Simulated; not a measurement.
Relaxing a trial structure of CH6FOSi+

The starting geometry of this gas-phase singlet was optimised with GFN2-xTB; its bonds are those of `C[OH+][SiH2]F`.

```
atom    x (Å)    y (Å)    z (Å)
   C   0.2334  -1.1549  -1.1919
   F  -0.0362   1.8663   1.1800
   O   0.0782   0.0610  -0.4381
  Si   0.5573   0.4005   1.2532
   H   0.9112  -1.8048  -0.6456
   H  -0.4812   0.7042  -0.9079
   H   1.9989   0.4045   1.1911
   H   0.6598  -0.9299  -2.1690
   H  -0.7285  -1.6530  -1.3110
   H  -0.2764  -0.4543   2.0649
```

**Question.** Predict what becomes of its bonds when it is optimised with B3LYP-D3(BJ)/def2-SVP.

**Answer.** It keeps its bonds, and is `C[OH+][SiH2]F`.

The energy falls by 0.18 eV over 48 steps:

```tsv
step	E − E(last) (eV)
1	0.180
6	0.060
11	0.060
17	0.060
22	0.060
27	0.060
32	0.059
38	0.022
43	0.001
48	0.000
```

Final geometry (Å):

```xyz
10

C     0.4023   -0.9645   -1.3262
F     1.0266    1.7613    0.5307
O    -0.3116   -0.4416   -0.1288
Si    0.4797    0.4404    1.2427
H     1.3934   -1.2737   -0.9757
H    -1.2643   -0.3005   -0.2909
H     1.5629   -0.4764    1.6128
H     0.4682   -0.1605   -2.0690
H    -0.1673   -1.8280   -1.6873
H    -0.6733    0.6833    2.1177
```

Frequencies at the end are all real (lowest 62 cm⁻¹). Run with an electronic-structure code, 5.7 min on 1 thread of Intel(R) Xeon(R) Processor @ 2.50GHz (Skylake/Cascade Lake), on a shared host.
